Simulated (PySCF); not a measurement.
Al2(mu-Br)2(Me)4 (C4H12Al2Br2), SMILES [CH3][Al]([CH3])[Br].[CH3][Al]([CH3])[Br] (of the two monomers; the molecule is their bridged dimer), neutral, multiplicity 1.

The structure is a stationary point at PBE-D3(BJ)/def2-SVP. The isomer is the one that the SMILES or the coordinates give; other isomers of the formula were not compared.

Two levels are set side by side: PBE/def2-SVP (PySCF) and CAM-B3LYP/def2-SVP (PySCF). Same geometry, gas phase. Differences are taken from unrounded values.

| quantity | CAM-B3LYP | PBE | PBE minus CAM-B3LYP |
|---|---|---|---|
| orbital gap (eV) | 10.19 | 5.75 | -4.43 |
| highest occupied level (eV) | -8.91 | -6.30 | 2.61 |
| lowest empty level (eV) | 1.28 | -0.55 | -1.82 |
| mean polarisability (bohr³) | 120.9 | 127.6 | 6.7 |

PBE's occupied levels lie high since its potential decays too fast outside the molecule; exact exchange lowers them and widens the gap. PBE's more diffuse valence density responds more strongly to a field. Differences between two approximate levels are no errors against the true value.

Rough cost on one machine, each run with all the roots and properties that it gave: CAM-B3LYP against PBE within a factor of 2.
